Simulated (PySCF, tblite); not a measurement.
Isomers of C3H12FNSi2, one GFN2-xTB conformer each. Single-point energies are computed at PBE0/pcSseg-1 (PySCF, gas phase, no added dispersion term), electronic only.

Question: Rank them by PBE0/pcSseg-1 energy, lowest first (kJ/mol).
A. `[CH3:1][NH:2][Si@@H:3]([F:4])[C@H:5]([CH3:6])[SiH3:7]` with C1–N2–Si3–F4 50°, N2–Si3–C5–C6 70°
B. `[CH3:1][NH:2][SiH2:3][C@H:4]([F:5])[CH2:6][SiH3:7]` with C1–N2–Si3–C4 -55°, N2–Si3–C4–F5 73°, Si3–C4–C6–Si7 176°
C. `[CH3:1][NH:2][CH2:3][C@@H:4]([SiH3:5])[SiH2:6][F:7]` with C1–N2–C3–C4 -167°, N2–C3–C4–Si5 36°, C3–C4–Si6–F7 52°

Answer: A (0.0), C (109.9), B (225.6).

As drawn, the lowest has an Si–F bond, which the highest lacks. GFN2-xTB itself gives, in the same order: 0.0, 57.9, 171.4. Both levels put the same isomer lowest; measured from each level's own lowest isomer, the values differ by up to 54.2 kJ/mol (CN[SiH2][C@H](F)C[SiH3]: 171.4 against 225.6).

Question: Which frontier levels, dipoles and rotational constants go with these structures?

Answer: 
```json
{"SMILES": "CN[Si@@H](F)[C@H](C)[SiH3]", "HOMO (eV, PBE0/pcSseg-1)": "-7.01", "LUMO (eV)": "0.65", "dipole (D)": "2.46", "A, B, C (MHz)": "2275, 1065, 1020"}
{"SMILES": "CNC[C@@H]([SiH3])[SiH2]F", "HOMO (eV, PBE0/pcSseg-1)": "-6.99", "LUMO (eV)": "0.34", "dipole (D)": "2.22", "A, B, C (MHz)": "2374, 1010, 751.2"}
{"SMILES": "CN[SiH2][C@H](F)C[SiH3]", "HOMO (eV, PBE0/pcSseg-1)": "-6.81", "LUMO (eV)": "0.65", "dipole (D)": "2.02", "A, B, C (MHz)": "2849, 876.6, 827.6"}
```

Question: What happens when harmonic zero-point energies from GFN2-xTB frequencies are added?

Answer: 
```json
{"SMILES": "CN[Si@@H](F)[C@H](C)[SiH3]", "ZPE (kJ/mol)": "377.0", "electronic (kJ/mol)": "0.0", "with ZPE (kJ/mol)": "0.0"}
{"SMILES": "CNC[C@@H]([SiH3])[SiH2]F", "ZPE (kJ/mol)": "374.3", "electronic (kJ/mol)": "109.9", "with ZPE (kJ/mol)": "107.2"}
{"SMILES": "CN[SiH2][C@H](F)C[SiH3]", "ZPE (kJ/mol)": "369.1", "electronic (kJ/mol)": "225.6", "with ZPE (kJ/mol)": "217.7"}
```

The zero-point energies span 7.9 kJ/mol. The order is unchanged.

Wall-clock times with 19 atoms in the input: PBE0/pcSseg-1 NMR shielding in PySCF (3 runs), 32 to 73 s each. They ran on one thread of Arm Neoverse N1 or Arm Neoverse V1. The times give a sense of scale. The hosts were shared with other jobs.
